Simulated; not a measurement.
Starting geometry of a relaxation: H8O2Si3 (intended: SMILES O[SiH2][SiH2][SiH2]O), torsions set: O1-Si2-Si3-Si4 = 60 deg, Si2-Si3-Si4-O5 = 120 deg, H6-O1-Si2-Si3 = 60 deg.

```xyz
13

O     -0.2793    -0.6366     2.6096
Si     1.0735    -0.4438     1.5715
Si     0.4190    -0.6381    -0.5539
Si    -1.0968     0.9411    -0.9930
O     -0.5245     1.9472    -2.2601
H     -0.6192    -1.5454     2.4111
H      2.0717    -1.4821     1.8671
H      1.6711     0.8837     1.7785
H     -0.1756    -1.9659    -0.7664
H      1.5784    -0.4652    -1.4412
H     -1.3138     1.7519     0.2141
H     -2.3619     0.3093    -1.3964
H     -0.4426     1.3438    -3.0410
```
Charge 0, spin multiplicity 1.

Does this structure survive relaxation with PBE0/def2-TZVP, restricted, and what comes out?

After 37 energy evaluations the energy has fallen by 11.2 kcal/mol and the intended bonds are there. The end point (C1): minimum. The set torsions now read 60, 178, 60°.

Final geometry:
```xyz
13

O     -0.4099    -1.0839     2.5330
Si     0.9818    -0.6247     1.7654
Si     0.6869    -0.3880    -0.5560
Si    -0.9415     1.2157    -1.0982
O     -1.1177     1.4444    -2.7273
H     -0.8027    -1.9191     2.2769
H      2.0835    -1.5992     2.0179
H      1.3550     0.6769     2.3729
H      0.2764    -1.7100    -1.1233
H      1.9978    -0.0308    -1.1730
H     -0.5558     2.5418    -0.5559
H     -2.2302     0.8002    -0.4709
H     -1.3236     0.6766    -3.2616
```

Another start of this set ends 3.63 kcal/mol lower at this level (same bonds; that end against this one: sorted bond angles differing by up to 8°; O–Si–Si–Si torsions 30/42° against 60/178°; C1). Bonds are judged by distance (1.2 times the sum of covalent radii, 1.32 for bridging hydrogen, 1.5 where pieces are held stiffly; atoms across a flat four-ring of two O, N, S or halogen bridges, and doubly bridged s-block atoms, are not joined).
